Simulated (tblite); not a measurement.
C4H16Al2N2, singlet, at a GFN2-xTB geometry (such geometries of metal compounds can be far from the true shape); GFN1-xTB (tblite).

tblite was given this input:
```
$ tblite run mol.xyz --method gfn1 --charge 0 --spin 0 --etemp 2000 --json tblite.json --no-restart

# file mol.xyz
24

Al     1.41999425    -0.02261340    -0.00045873
Al    -1.41999376     0.02261442     0.00124696
N      0.02183753     1.37092001     0.00856248
H      0.03125546     1.99269043    -0.79727496
H      0.03199127     1.97767975     0.82587488
C      2.29981865    -0.03430635     1.78384906
H      2.93402873    -0.91561744     1.92127778
H      1.60313821    -0.02211417     2.62896166
H      2.96177468     0.82671796     1.91901442
C      2.27213763    -0.03851841    -1.79793000
H      2.90380829    -0.92021690    -1.94420669
H      2.93155613     0.82223706    -1.94647020
H      1.56088360    -0.02827392    -2.63079715
N     -0.02182468    -1.37089334     0.01212420
H     -0.03224267    -1.99473936    -0.79209514
H     -0.03096214    -1.97554378     0.83101026
C     -2.29760094     0.03890920     1.78661025
H     -2.95938717    -0.82176269     1.92481735
H     -2.93164122     0.92057270     1.92255399
H     -1.59987118     0.02889489     2.63088537
C     -2.27436942     0.03388634    -1.79519938
H     -2.93397056    -0.82724819    -1.94070053
H     -1.56415056     0.02149337    -2.62892027
H     -2.90622272     0.91520577    -1.94296405
```

Output, abridged:

```
xTB calculator
 | screened Coulomb repulsion
 | Coulomb electrostatics
 |  * isotropic Klopman-Ohno-Mataga-Nishimoto electrostatics
 |  * onsite third-order electrostatics
 | DFT-D3(BJ) dispersion correction

halogen bonding energy    0.0000000000000E+00 Eh
repulsion energy          2.9901442707711E-01 Eh
dispersion energy        -1.0858631299863E-02 Eh
number of electrons       4.8000000000000E+01 e
integral cutoff           4.0000000000000E+01 bohr

------------------------------------------------------------
  cycle        total energy    energy error   density error
------------------------------------------------------------
      1     -26.01522821495  -2.6303384E+01   5.8842501E-01
      2     -26.11014550845  -9.4917294E-02   3.1571594E-01
      3     -26.11166442901  -1.5189206E-03   6.1720412E-02
      4     -26.11467576420  -3.0113352E-03   1.6451018E-02
      5     -26.11574780762  -1.0720434E-03   3.8282774E-03
      6     -26.11580862506  -6.0817434E-05   1.5346262E-03
      7     -26.11581942489  -1.0799831E-05   2.5286510E-04
      8     -26.11581965837  -2.3348100E-07   9.8305939E-06
------------------------------------------------------------

electronic energy        -2.6403975454145E+01 Eh
total energy             -2.6115819658367E+01 Eh

Post processing:
 | Mayer-Wiberg bond orders

[Info] JSON dump of results written to 'tblite.json'
```
